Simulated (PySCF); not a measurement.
Th⁸⁷⁺: ionisation energy

Th⁸⁷⁺ [He] 2s1 (2S) → Th⁸⁸⁺ 1s2 (1S), as a difference of total energies. Calculation: PySCF 2.14, in an uncontracted even-tempered set (18 s from 77 bohr⁻², ratio 2.2; 8 p from 120 bohr⁻², ratio 2.4; 5 d from 350 bohr⁻², ratio 2.4; 5 f from 520 bohr⁻², ratio 2.4; 4 g from 780 bohr⁻², ratio 2.4); scalar relativity by spin-free X2C-1e. Correlated levels: nothing frozen; virtual orbitals above 40 to 60 times the deepest correlated orbital energy dropped. The calculations carry no spin-orbit coupling.

| method | ionisation energy (eV) |
| --- | --- |
| UHF | 31177.2 |
| LDA | 31158.4 |
| PBE | 31189.4 |
| PBE0 | 31186.4 |
| r2SCAN | 31173.2 |
| PW91 | 31190.9 |
| PBEsol | 31175.3 |
| MP2 (all electrons) | 31177.5 |
| SCS-MP2 (all electrons) | 31177.5 |

For this ion Breit and QED terms and the two-electron picture change, all absent here, outweigh the differences among the correlated methods.

For comparison: 31122.8 ± 0.6 eV (theoretical estimate listed by NIST; NIST Atomic Spectra Database, ionization energies).
